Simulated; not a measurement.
Values are calculated unless marked as measured or tabulated.
Charge is removed step by step from the 6s down level of the einsteinium ion Es+, starting from [Xe] 4f14 5d10 5f11 6s(up 1, down 1) 6p6 7s1. Level of theory: scalar-relativistic Kohn-Sham, LDA (Slater exchange, Perdew-Wang correlation), spin-polarised, spherical densities, finite nucleus; open shells are filled with parallel spins first (spin-orbit coupling, left out, can overturn this in heavy ions); Fermi nuclear charge, rms radius 5.85 fm (estimated from 0.836 A^(1/3) + 0.57 fm) (a radial shooting solver on a logarithmic mesh with Libxc functionals).

removed (e),E - E(0) (eV),eigenvalue (eV),E minus straight line (eV)
0,0.000,-64.185,0.000
0.25,16.406,-67.252,-1.188
0.5,33.591,-70.410,-1.598
0.75,51.575,-73.647,-1.208
1,70.376,-76.952,0.000

Removing the whole electron costs 70.376 eV by Delta-SCF, against 64.185 eV from minus the eigenvalue at the starting occupation. Slater's transition state (half an electron removed) gives 70.410 eV. Integrating minus the eigenvalue over the occupation (Janak's theorem) gives 70.463 eV. In this scalar-relativistic scheme the density is built from large components alone, so the theorem holds only approximately. The mean slope of the eigenvalue, de/dn, is 12.8 eV per electron.

Timing: 5 timed runs behind this took 0.36 to 0.38 s of wall time each (median 0.37 s), on one thread (processor not recorded).
